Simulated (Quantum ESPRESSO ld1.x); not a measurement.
The numbers below are computed, except where a source is named.
Problem. These are the eigenvalues of the occupied orbitals of an atom or ion with whole-number occupations (hartree). Code: ld1.x of Quantum ESPRESSO 7.5. Model: scalar-relativistic Kohn-Sham, relativistic LDA (MacDonald-Vosko exchange, VWN5 correlation), spin-unpolarised, spherical densities, point nucleus.

orbital  eigenvalue
1s       -4123.2945
2s        -768.3416
2p        -641.5487
3s        -193.3794
3p        -158.0442
3d        -126.8770
4s         -48.8832
4p         -37.3194
4d         -25.5008
4f         -12.8513
5s         -10.7798
5p          -7.2145
5d          -3.4236
6s          -1.6786
6p          -0.8259
7s          -0.1580
5f          -0.0967
6d          -0.0925

Which element is it, and in what charge state? The configuration may be excited.

Solution. Z = 91, protactinium, charge 0: Pa in [Rn] 5f2 6d1 7s2. The list shows which subshells hold electrons but not how many an open one holds; the 1s level, -4123.3 hartree, gives Z - s = 90.8 by -(Z - s)^2/2, which with screening and relativity narrows Z to a few neighbours, and the depths of the outer levels then fix element, charge and occupations together.

The run behind this took 1 s of wall time on one thread (processor not recorded).
